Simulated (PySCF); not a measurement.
PySCF input for AlH₂, SMILES [AlH2+], charge +1, M06-2X/def2-TZVPD. Geometry optimised at B3LYP-D3(BJ)/def2-TZVPD. The multiplicity is an assumed one; other spin states were not compared. The isomer is the one that the SMILES or the coordinates give; other isomers of the formula were not compared.

```python
import numpy as np
from pyscf import gto, scf, dft, lo
from pyscf.data import radii
from pyscf.prop.polarizability import rks as pol

mol = gto.M(
    atom='''
    Al    0.00000000    0.00000000    0.00000000
    H     0.00000000    0.00000000   -1.54967201
    H     0.00000000    0.00000000    1.54967201
    ''',
    basis='def2-TZVPD',
    charge=1,
    spin=0,
    symmetry=True,
    symmetry_subgroup='D2h',
    max_memory=1600,
    verbose=4,
)
mf = dft.RKS(mol, xc='m06-2x').density_fit(auxbasis='def2-universal-jkfit')
mf.grids.level = 4
mf.conv_tol = 1e-10
mf.max_cycle = 100
mf.kernel()
mf.analyze()

# [left out here: the lines that compute and print the populations, bond orders and multipoles]
```

Output:

```
PySCF version 2.14.0

[INPUT] verbose = 4
[INPUT] num. atoms = 3
[INPUT] num. electrons = 14
[INPUT] charge = 1
[INPUT] spin (= nelec alpha-beta = 2S) = 0
[INPUT] symmetry True subgroup D2h
[INPUT] Mole.unit = angstrom
[INPUT] Symbol           X                Y                Z      unit          X                Y                Z       unit  Magmom
[INPUT]  1 Al     0.000000000000   0.000000000000   0.000000000000 AA    0.000000000000   0.000000000000   0.000000000000 Bohr   0.0
[INPUT]  2 H      0.000000000000   0.000000000000  -1.549672010000 AA    0.000000000000   0.000000000000  -2.928455681804 Bohr   0.0
[INPUT]  3 H      0.000000000000   0.000000000000   1.549672010000 AA    0.000000000000   0.000000000000   2.928455681804 Bohr   0.0

nuclear repulsion = 9.04913813948282
point group symmetry = Dooh, use subgroup D2h
symmetry origin: [0. 0. 0.]
symmetry axis x: [1. 0. 0.]
symmetry axis y: [0. 1. 0.]
symmetry axis z: [0. 0. 1.]
num. orbitals of irrep Ag = 17
num. orbitals of irrep B1g = 3
num. orbitals of irrep B2g = 5
num. orbitals of irrep B3g = 5
num. orbitals of irrep Au = 1
num. orbitals of irrep B1u = 12
num. orbitals of irrep B2u = 9
num. orbitals of irrep B3u = 9
number of shells = 25
number of NR pGTOs = 91
number of NR cGTOs = 61
basis = def2-TZVPD
ecp = {}


[settings echo left out]
init E= -243.361747410013
HOMO (B1u) = -0.355680180586947  LUMO (B2u) = -0.0619315934810842  gap/eV = 7.99331
cycle= 1 E= -243.25699955815  delta_E= 0.105  |g|= 0.192  |ddm|= 1.11
HOMO (B1u) = -0.655802098418962  LUMO (B3u) = -0.304582359890945  gap/eV = 9.55718
cycle= 2 E= -243.2742156364  delta_E= -0.0172  |g|= 0.0804  |ddm|= 0.568
HOMO (B1u) = -0.641785977381085  LUMO (B3u) = -0.282432359534902  gap/eV = 9.77851
cycle= 3 E= -243.274856159948  delta_E= -0.000641  |g|= 0.0133  |ddm|= 0.117
HOMO (B1u) = -0.636949285046944  LUMO (B3u) = -0.27746252809858  gap/eV = 9.78213
cycle= 4 E= -243.274883084508  delta_E= -2.69e-05  |g|= 0.00153  |ddm|= 0.0277
HOMO (B1u) = -0.637040182631731  LUMO (B2u) = -0.277881601373475  gap/eV = 9.77320
cycle= 5 E= -243.274883854041  delta_E= -7.7e-07  |g|= 0.000131  |ddm|= 0.00314
HOMO (B1u) = -0.637136532542195  LUMO (B3u) = -0.277891210840994  gap/eV = 9.77556
cycle= 6 E= -243.274883862165  delta_E= -8.12e-09  |g|= 2.42e-05  |ddm|= 0.000424
HOMO (B1u) = -0.637130760745225  LUMO (B3u) = -0.277896068912772  gap/eV = 9.77527
cycle= 7 E= -243.274883862357  delta_E= -1.92e-10  |g|= 1.33e-06  |ddm|= 8.22e-05
HOMO (B1u) = -0.637131272637194  LUMO (B3u) = -0.277896255393661  gap/eV = 9.77528
cycle= 8 E= -243.274883862357  delta_E= -2.84e-13  |g|= 6.29e-08  |ddm|= 1.16e-05
HOMO (B1u) = -0.637131296420677  LUMO (B3u) = -0.2778962711234  gap/eV = 9.77528
Extra cycle  E= -243.274883862357  delta_E= 8.53e-14  |g|= 1.98e-08  |ddm|= 2.79e-07
converged SCF energy = -243.274883862357
**** SCF Summaries ****
Total Energy =                        -243.274883862356717
Nuclear Repulsion Energy =               9.049138139482819
One-electron Energy =                 -351.621766869602652
Two-electron Energy =                   99.297744867763143
Two-electron Coulomb Energy =          118.385415725145805
DFT Exchange-Correlation Energy =      -19.087670857382662
HOMO-LUMO gap [eV] =                     9.775282945268648
Wave-function symmetry = Ag
occupancy for each irrep:     Ag  B1g  B2g  B3g   Au  B1u  B2u  B3u
                               3    0    0    0    0    2    1    1
**** MO energy ****
MO #1 (Ag #1), energy= -57.1682644051031 occ= 2
MO #2 (Ag #2), energy= -4.69761654146058 occ= 2
MO #3 (B2u #1), energy= -3.20117425171494 occ= 2
MO #4 (B3u #1), energy= -3.20117425171494 occ= 2
MO #5 (B1u #1), energy= -3.19387132606857 occ= 2
MO #6 (Ag #3), energy= -0.734183031179616 occ= 2
MO #7 (B1u #2), energy= -0.637131296420677 occ= 2
MO #8 (B2u #2), energy= -0.277896271123399 occ= 0
MO #9 (B3u #2), energy= -0.2778962711234 occ= 0
MO #10 (Ag #4), energy= -0.245283790820164 occ= 0
MO #11 (Ag #5), energy= -0.135493197350376 occ= 0
MO #12 (B2g #1), energy= -0.0992689022733975 occ= 0
MO #13 (B3g #1), energy= -0.0992689022733974 occ= 0
MO #14 (Ag #6), energy= -0.0924940549250701 occ= 0
MO #15 (B1g #1), energy= -0.0924939934334489 occ= 0
MO #16 (B1u #3), energy= -0.0708067131395489 occ= 0
MO #17 (Ag #7), energy= -0.0353179975913758 occ= 0
MO #18 (B2u #3), energy= 0.00132813665115883 occ= 0
MO #19 (B3u #3), energy= 0.00132813665116327 occ= 0
MO #20 (Ag #8), energy= 0.021224359743095 occ= 0
MO #21 (B1u #4), energy= 0.0276967430777466 occ= 0
MO #22 (B2g #2), energy= 0.0308091596093292 occ= 0
MO #23 (B3g #2), energy= 0.0308091596093291 occ= 0
MO #24 (Ag #9), energy= 0.0566677403560032 occ= 0
MO #25 (B1g #2), energy= 0.0566678087445833 occ= 0
MO #26 (B2u #4), energy= 0.0879570653507624 occ= 0
MO #27 (B3u #4), energy= 0.0879570653507642 occ= 0
MO #28 (Ag #10), energy= 0.211065679363844 occ= 0
MO #29 (B2g #3), energy= 0.223638971926943 occ= 0
MO #30 (B3g #3), energy= 0.223638971926962 occ= 0
MO #31 (B1u #5), energy= 0.260819431052196 occ= 0
MO #32 (Ag #11), energy= 0.304791059610667 occ= 0
MO #33 (B1u #6), energy= 0.328396532912617 occ= 0
MO #34 (Ag #12), energy= 0.404211226130482 occ= 0
MO #35 (Au #1), energy= 0.507990825804249 occ= 0
MO #36 (B1u #7), energy= 0.507991031402983 occ= 0
MO #37 (B2u #5), energy= 0.50818344336916 occ= 0
MO #38 (B3u #5), energy= 0.50818344336916 occ= 0
MO #39 (B1g #3), energy= 0.566118747606053 occ= 0
MO #40 (Ag #13), energy= 0.5661195282349 occ= 0
MO #41 (B2u #6), energy= 0.59680876842281 occ= 0
MO #42 (B3u #6), energy= 0.596808768422811 occ= 0
MO #43 (B2g #4), energy= 0.618847925931628 occ= 0
MO #44 (B3g #4), energy= 0.618847925931636 occ= 0
MO #45 (Ag #14), energy= 0.777480066444728 occ= 0
MO #46 (B1u #8), energy= 0.952463953205964 occ= 0
MO #47 (B2g #5), energy= 1.48974527365441 occ= 0
MO #48 (B3g #5), energy= 1.48974527365441 occ= 0
MO #49 (B2u #7), energy= 1.55448668767591 occ= 0
MO #50 (B3u #7), energy= 1.55448668767591 occ= 0
MO #51 (B1u #9), energy= 1.82147545588544 occ= 0
MO #52 (B2u #8), energy= 1.8456595646136 occ= 0
MO #53 (B3u #8), energy= 1.8456595646136 occ= 0
MO #54 (Ag #15), energy= 1.99057260885122 occ= 0
MO #55 (B1u #10), energy= 2.41460963952992 occ= 0
MO #56 (Ag #16), energy= 2.63232145431475 occ= 0
MO #57 (B1u #11), energy= 2.78191861235086 occ= 0
MO #58 (Ag #17), energy= 6.93035889480528 occ= 0
MO #59 (B2u #9), energy= 8.9332206976088 occ= 0
MO #60 (B3u #9), energy= 8.93322069760879 occ= 0
MO #61 (B1u #12), energy= 9.25587259843404 occ= 0
 ** Mulliken pop on meta-lowdin orthogonal AOs  **
 ** Mulliken pop  **
pop of  0 Al 1s           1.99998
pop of  0 Al 2s           1.99947
pop of  0 Al 3s           1.08331
pop of  0 Al 4s           0.02004
pop of  0 Al 5s           0.00031
pop of  0 Al 6s           0.00001
pop of  0 Al 2px          1.99982
pop of  0 Al 2py          1.99982
pop of  0 Al 2pz          1.99994
pop of  0 Al 3px          0.00006
pop of  0 Al 3py          0.00006
pop of  0 Al 3pz          0.86869
pop of  0 Al 4px          0.00005
pop of  0 Al 4py          0.00005
pop of  0 Al 4pz          0.03185
pop of  0 Al 5px          0.00000
pop of  0 Al 5py          0.00000
pop of  0 Al 5pz          0.00544
pop of  0 Al 6px          0.00007
pop of  0 Al 6py          0.00007
pop of  0 Al 6pz          0.00007
pop of  0 Al 3dxy         0.00000
pop of  0 Al 3dyz         0.00000
pop of  0 Al 3dz^2        0.00501
pop of  0 Al 3dxz         0.00000
pop of  0 Al 3dx2-y2      0.00000
pop of  0 Al 4dxy         0.00000
pop of  0 Al 4dyz         0.00000
pop of  0 Al 4dz^2        0.00052
pop of  0 Al 4dxz         0.00000
pop of  0 Al 4dx2-y2      0.00000
pop of  0 Al 5dxy         0.00000
pop of  0 Al 5dyz         0.00000
pop of  0 Al 5dz^2        0.00153
pop of  0 Al 5dxz         0.00000
pop of  0 Al 5dx2-y2      0.00000
pop of  0 Al 4f-3         0.00000
pop of  0 Al 4f-2         0.00000
pop of  0 Al 4f-1         0.00000
pop of  0 Al 4f+0         0.00065
pop of  0 Al 4f+1         0.00000
pop of  0 Al 4f+2         0.00000
pop of  0 Al 4f+3         0.00000
pop of  1 H 1s            0.97734
pop of  1 H 2s            0.00677
pop of  1 H 3s            0.00002
pop of  1 H 2px           0.00000
pop of  1 H 2py           0.00000
pop of  1 H 2pz           0.00718
pop of  1 H 3px           0.00000
pop of  1 H 3py           0.00000
pop of  1 H 3pz           0.00029
pop of  2 H 1s            0.97734
pop of  2 H 2s            0.00677
pop of  2 H 3s            0.00002
pop of  2 H 2px           0.00000
pop of  2 H 2py           0.00000
pop of  2 H 2pz           0.00718
pop of  2 H 3px           0.00000
pop of  2 H 3py           0.00000
pop of  2 H 3pz           0.00029
 [note: PySCF takes these on meta-Lowdin orbitals]
 ** Mulliken atomic charges  **
charge of    0Al =      0.98319
charge of    1H =      0.00840
charge of    2H =      0.00840

WARN: System has nonzero charge 1; the dipole moment is origin-dependent.
Location of origin: [0. 0. 0.]

Dipole moment(X, Y, Z, Debye):  0.00000,  0.00000, -0.00000
Mulliken charges [0.6092 0.1954 0.1954] spin [0. 0. 0.]
lowdin charges [ 1.2236 -0.1118 -0.1118] spin [0. 0. 0.]
meta_lowdin charges [0.9832 0.0084 0.0084] spin [0. 0. 0.]
IAO charges [ 1.1482 -0.0741 -0.0741] spin [0. 0. 0.]
bond order Al1-H2: Mayer 0.820, Wiberg (Lowdin) 1.015
bond order Al1-H3: Mayer 0.820, Wiberg (Lowdin) 1.015
bond order H2-H3: Mayer 0.038, Wiberg (Lowdin) 0.125
dipole / D [ 0.  0. -0.] traceless quadrupole (Buckingham) / D A [[ 1.3092  0.      0.    ]
 [ 0.      1.3092  0.    ]
 [ 0.      0.     -2.6184]]
ESP charges [ 1.2057 -0.1028 -0.1028]
Isotropic polarizability 20.0411170506
Polarizability anisotropy 9.14199866223
```

The calculation finished and met its thresholds.

Cost: around 5 core-seconds (rough).
